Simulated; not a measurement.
Results of a calculation; reference values are marked as such.
Mt-, configuration [Rn] 5f14 6d8 7s2. Level of theory: scalar-relativistic Kohn-Sham, PBEsol, spin-polarised, spherical densities, finite nucleus; open shells are filled with parallel spins first (spin-orbit coupling, left out, can overturn this in heavy ions); Fermi nuclear charge, rms radius 6.02 fm (estimated from 0.836 A^(1/3) + 0.57 fm); hard spherical wall at 10 bohr (a radial shooting solver on a logarithmic mesh with Libxc functionals).

Unscreened Slater integrals over Kohn-Sham orbitals (cm^-1). They are taken over the spin-up orbitals. Empty in this configuration: 7p.

integral    value
F0(6d,6d)   95149
F2(6d,6d)   48174
F4(6d,6d)   31470
F0(6d,7s)   78054
G2(6d,7s)   28819
F0(6d,5f)  123820
F2(6d,5f)   33685
F4(6d,5f)   16300
G1(6d,5f)   11814
G3(6d,5f)   10261
G5(6d,5f)  8169.2
F0(6d,7p)   47830
F2(6d,7p)   13341
G1(6d,7p)  8314.5
G3(6d,7p)  5522.2
F0(7s,7s)   69364
F0(7s,5f)   90225
G3(7s,5f)  3301.6
F0(7s,7p)   46286
G1(7s,7p)   18367
F0(5f,5f)  255410
F2(5f,5f)  129630
F4(5f,5f)   86142
F6(5f,5f)   63896
F0(5f,7p)   49938
F2(5f,7p)  3648.1
G2(5f,7p)  658.00
G4(5f,7p)  586.91
F0(7p,7p)   38557
F2(7p,7p)   20797

Derived for the open shells (J is the average intra-shell exchange parameter used in DFT+U). 6d: Racah B = F2/49 - 5 F4/441 = 626.3 cm^-1, C = 35 F4/441 = 2498 cm^-1, C/B = 3.99, F4/F2 = 0.653, J = (F2 + F4)/14 = 5689 cm^-1.

Run time: the calculation behind this took 0.43 s on one thread (processor not recorded).
